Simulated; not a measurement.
Fe2+, configuration [Ar] 3d4 4f2 (not the ground configuration).

Method: scalar-relativistic Kohn-Sham, exchange-only B88, spin-polarised, spherical densities, finite nucleus; open shells are filled with parallel spins first; Fermi nuclear charge, rms radius 3.7377 fm; computed with a radial shooting solver on a logarithmic mesh with Libxc functionals.

Energy parts (eV):
| part | energy |
|---|---|
| total | -34522.069 |
| kinetic | 34963.502 |
| electron-nucleus | -81568.350 |
| Hartree | 13540.526 |
| exchange | -1457.746 |

Orbitals (lengths in bohr, moments of r in powers of bohr; r(90%) holds 90 % of the orbital's charge):
orbital  occ.  eigenvalue (eV)  r(90%)
1s down     1        -7047.218   0.104
1s up       1        -7047.203   0.104
2s up       1        -867.9399   0.414
2s down     1        -865.4029   0.413
2p up       3        -746.5075   0.386
2p down     3        -744.5852   0.385
3s up       1        -140.2047    1.18
3s down     1        -134.4306    1.19
3p up       3        -105.7533    1.26
3p down     3        -100.0784    1.28
3d up       4         -51.3024    1.51
3d down     0         -45.7496    1.56
4f up       2          -7.4555    6.95

The highest occupied level is 4f up at -7.455 eV. The configuration is held as typed, so some empty levels lie below it. Spin moment in Bohr magnetons: 6. The spin density at the nucleus is -1.369 e/bohr^3 (1s -0.036, 2s -2.780, 3s 1.448). The density falls to 0.001 e/bohr^3 at r = 5.48 bohr.

The run behind this needed 0.22 s of wall time on one thread (processor not recorded).
